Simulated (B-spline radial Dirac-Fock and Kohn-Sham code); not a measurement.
## EELS cross sections of the Cs M4 (3d3/2) edge

System: atomic cesium, configuration 1s2 2s2 2p6 3s2 3p6 3d10 4s2 4p6 4d10 5s2 5p6 6s1. Model: the first Born approximation with generalised oscillator strengths from a Dirac-Hartree-Slater potential (longitudinal and transverse terms; continuum final states only, so no white lines or fine structure). Program: a radial B-spline solver. The edge is taken at 740.5 eV (tabulated value).

Edge shape dσ/dE in barn per eV:

```tsv
E − edge (eV)	60 kV, 10 mrad	60 kV, 50 mrad	80 kV, 50 mrad
1	5.15	16.8	14.9
3	115	343	300
6	87.5	261	229
10	34.7	104	91.7
15	28.1	85.3	74.9
20	25.9	79.1	69.5
30	21.9	67.8	59.6
40	19.1	59.9	52.8
50	17.4	55.4	48.9
65	15.6	50.5	44.7
80	14.1	46.4	41.1
100	12.5	42.2	37.4
125	10.9	38.1	33.9
150	9.60	34.5	30.8
200	7.53	28.7	25.7
250	5.95	24.0	21.6
300	4.75	20.2	18.3
```

For the first setting the maximum lies 3 eV above the edge. The intensity 300 eV above the edge is 4.1 % of the maximum.

Values without a named source are computed, but for edge energies of neutral atoms, which are taken from tables.
